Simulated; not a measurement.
Reactions of C2H3ClSSi (`Cl[SiH2]C1=CS1`).

Calculated with an electronic-structure code (gas phase, PBE0-D4/def2-TZVP geometries, no zero-point term in ΔE). CCSD(T)/CBS adds triple-zeta CCSD(T) − MP2 to the extrapolated MP2 energy (def2 sets, frozen cores). This one scheme is used for every species, atoms too. Double bonds are as drawn, so ΔE can hold a change between cis and trans. DFT in def2-TZVPP. No spin–orbit coupling; open shells (•) take unrestricted orbitals. Spin–orbit coupling would lower the free atoms: a little for C, Cl, S, Si. Elements past krypton have def2 core potentials. For I outer-core shells are correlated without core-valence functions, so the limit isn't a true one: a few kJ/mol of doubt a bond, and 10 to 20 or more in all where bonds break to atoms. Each species was taken in one conformer, which may not be the lowest.

```
                                                                     reaction  CCSD(T)/CBS(def2) (kcal/mol)
                                           `Cl[SiH2]C1=CS1` → `C=C1S[SiH]1Cl`                         -37.4
                              `Cl[SiH2]C1=CS1` + H₂O → `OC1=CS1` + `[SiH3]Cl`                          27.9
            `Cl[SiH2]C1=CS1` + `N/C(O)=C\O` → `O/C=C(\O)[SiH2]Cl` + `NC1=CS1`                           2.1
                  `Cl[SiH2]C1=CS1` + `O[SiH3]` → `[SiH3]OC1=CS1` + `[SiH3]Cl`                          25.2
                               `Cl[SiH2]C1=CS1` + NH₃ → `N[SiH2]C1=CS1` + HCl                             ?
`Cl[SiH2]C1=CS1` + `CO[SiH](N)[SiH3]` → `N[SiH2]C1=CS1` + `CO[SiH]([SiH3])Cl`                          -2.0
                            `Cl[SiH2]C1=CS1` + `CI` → `Cl[SiH2]I` + `CC1=CS1`                             ?
                              `Cl[SiH2]C1=CS1` → 2 C• + Cl• + 3 H• + S• + Si•                             ?
                                 `Cl[SiH2]C1=CS1` + H₂ → `[SiH3]C1=CS1` + HCl                          18.3
                  `Cl[SiH2]C1=CS1` + `N/C=C\N` → `N/C=C/[SiH2]Cl` + `NC1=CS1`                          -1.7
```

Task: Fill in the missing values. (Best estimate.)

Result: the program gave: `Cl[SiH2]C1=CS1` + NH₃ → `N[SiH2]C1=CS1` + HCl: +10.1 kcal/mol; `Cl[SiH2]C1=CS1` + `CI` → `Cl[SiH2]I` + `CC1=CS1`: -19.0 kcal/mol; `Cl[SiH2]C1=CS1` → 2 C• + Cl• + 3 H• + S• + Si•: +681.0 kcal/mol.

Largest T1 diagnostic: 0.013, for `C=C1S[SiH]1Cl`.

Wall-clock times of runs on species here (2 to 14 atoms): PBE0-D4/def2-TZVPP single point (22 runs), 0.05 to 6 s each on 2 to 4 threads, plus one NVIDIA H100 GPU for one of the runs; PBE0-D4/def2-TZVP relaxation (22 runs), 0.15 s to 2 min each on 2 to 4 threads, plus one NVIDIA H100 GPU for one of the runs; CCSD(T)/def2-TZVPP single point (22 runs), 0.1 s to 5.2 min each on 2 to 4 threads, plus one NVIDIA H100 GPU for one of the runs; PBE0-D4/def2-TZVP vibrational analysis (17 runs), 0.15 s to 3.8 min each on 2 to 4 threads. They ran on various AMD EPYC, Arm Neoverse and Intel Xeon processors (where recorded). Some hosts and some GPUs were shared, and the program was a development build.
